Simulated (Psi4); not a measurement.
Br₄Hf (SMILES [Br][Hf]([Br])([Br])[Br]), singlet, at a GFN2-xTB geometry (such geometries of metal compounds can be far from the true shape) (core potentials on Hf).

The Psi4 input:
```
memory 2 GB

molecule {
0 1
Hf   -0.00000000   -0.00000000    0.00000000
Br    1.95644910   -0.56764226   -1.43548939
Br    0.75742969    0.30243203    2.35486215
Br   -1.04328436    2.11147723   -0.81471605
Br   -1.67059443   -1.84626701   -0.10465671
}

set {
  basis def2-svp
}

energy('tpss')
print_variables()
```

Task: Estimate the nuclear repulsion energy that TPSS/def2-SVP (Psi4) returns for this input.

Result: 1312.4742 Eh

Task: What is the computed number of basis functions (TPSS/def2-SVP)?

Result: 160

Task: Predict the dipole moment from TPSS/def2-SVP.

Result: 0.00 D

Task: What is the computed total energy (TPSS/def2-SVP)?

Result: -281457.2626 eV
